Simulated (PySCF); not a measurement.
Isomers of C8H11P, from PBE0-D3(BJ)/def2-SVP geometry optimisation, gas phase in PySCF 2.14.0. One conformer each, no zero-point energy, no frequencies.

Task: Which isomer lies lowest at this level?
A. `[CH2:1]=[CH:2][P:3]1[CH:4]=[CH:5][CH:6]([CH3:7])[CH:8]=[CH:9]1` with C1–C2–P3–C4 129°, C2–P3–C4–C5 120°, C4–C5–C6–C7 110°, C5–C6–C8–C9 16°, C2–P3–C9–C8 -120°: A = 3500, B = 841.4, C = 756.7 MHz, dipole 1.27 D
B. `[CH2:1]=[CH:2][c:3]1[cH:4][pH:5][c:6]([CH3:7])[c:8]1[CH3:9]` with C1–C2–C3–C4 -28°: A = 2165, B = 1106, C = 749.4 MHz, dipole 1.21 D
C. `[CH3:1][P:2]([CH3:3])[c:4]1[cH:5][cH:6][cH:7][cH:8][cH:9]1` with C1–P2–C4–C5 -76°: A = 2857, B = 921.9, C = 769.9 MHz, dipole 1.23 D
D. `Cc1ccpc(C)c1C`: A = 1868, B = 1420, C = 819.0 MHz, dipole 2.42 D

Result: C. That is `c1ccccc1P(C)C`, 3.5 kcal/mol below the next.

| SMILES | mapped SMILES | E (Eh) | relative (kcal/mol) | relative (kJ/mol) | dipole (D) |
| --- | --- | --- | --- | --- | --- |
| CP(C)c1ccccc1 | [CH3:1][P:2]([CH3:3])[c:4]1[cH:5][cH:6][cH:7][cH:8][cH:9]1 | -652.01590 | 0.0 | 0.0 | 1.23 |
| Cc1ccpc(C)c1C | [CH3:1][c:2]1[cH:3][cH:4][p:5][c:6]([CH3:7])[c:8]1[CH3:9] | -652.01034 | 3.5 | 14.6 | 2.42 |
| C=Cc1c[pH]c(C)c1C | [CH2:1]=[CH:2][c:3]1[cH:4][pH:5][c:6]([CH3:7])[c:8]1[CH3:9] | -651.96236 | 33.6 | 140.6 | 1.21 |
| C=CP1C=CC(C)C=C1 | [CH2:1]=[CH:2][P:3]1[CH:4]=[CH:5][CH:6]([CH3:7])[CH:8]=[CH:9]1 | -651.94457 | 44.8 | 187.3 | 1.27 |

As drawn, the lowest has an aromatic ring, which the highest lacks; the highest has a C=C bond outside aromatic rings, which the lowest lacks.

Timing: 4 timed runs behind this (PBE0-D3(BJ)/def2-SVP geometry optimisation; inputs of 20 atoms) took 2.9 to 5.5 min of wall time each, on one thread of Arm Neoverse N1 or Arm Neoverse V1 (where recorded). Some hosts were shared with other jobs.
